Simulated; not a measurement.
Reaction (redistribution): `[OH][SnH]([Cl])[Cl]` + `C[O][Ge][F]` → `C[O][SnH]([OH])[Cl]` + `[F][Ge][Cl]`

Computed with an electronic-structure code on PBE0-D4/def2-TZVP structures; ΔE is electronic, products minus reactants. CCSD(T)/CBS is the MP2 limit (def2-TZVPP, def2-QZVPP) plus CCSD(T) − MP2 in def2-TZVPP, frozen cores. Functionals use def2-TZVPP. B3LYP here is the variant with VWN-RPA as its local correlation; programs differ in this. Elements past krypton have def2 core potentials. For Ge, Sn outer-core shells are correlated without core-valence functions, which leaves a few kJ/mol of doubt a bond. Scalar relativity is left out up to krypton. One conformer a species, not always the lowest.

```csv
level,ΔE (kcal/mol),difference from CCSD(T)/CBS
r2SCAN-D4,10.6,0.4
PBE0-D4,10.4,0.2
B3LYP-D4,10.3,0.1
ωB97X-V,10.9,0.7
r2SCAN,10.7,0.5
PBE0,10.4,0.2
B3LYP,10.4,0.2
HF/def2-TZVPP,11.5,1.3
MP2/def2-TZVPP,11.2,1.0
SCS-MP2/def2-TZVPP,11.0,0.8
CCSD/def2-TZVPP,10.8,0.6
HF/def2-QZVPP,11.4,1.2
MP2/def2-QZVPP,10.9,0.7
HF/CBS(def2),11.4,1.2
MP2/CBS(def2),10.7,0.5
CCSD/CBS(def2),10.3,0.1
CCSD(T)/CBS,10.2,0
```

Largest T1 diagnostic among the species: 0.015.

CCSD(T)/CBS has its own doubt, a few kJ/mol and more with outer-core shells, so smaller differences from it don't rank the levels.

Wall times of runs on species here (3 to 10 atoms): PBE0-D4/def2-TZVPP single point (4 runs), 1.8 to 7.5 s each; PBE0-D4/def2-TZVP vibrational analysis (2 runs), 35 to 89 s each. They ran on 2 threads of AMD EPYC 7R13 (where recorded). Some hosts were shared with other jobs. The program was a development build.
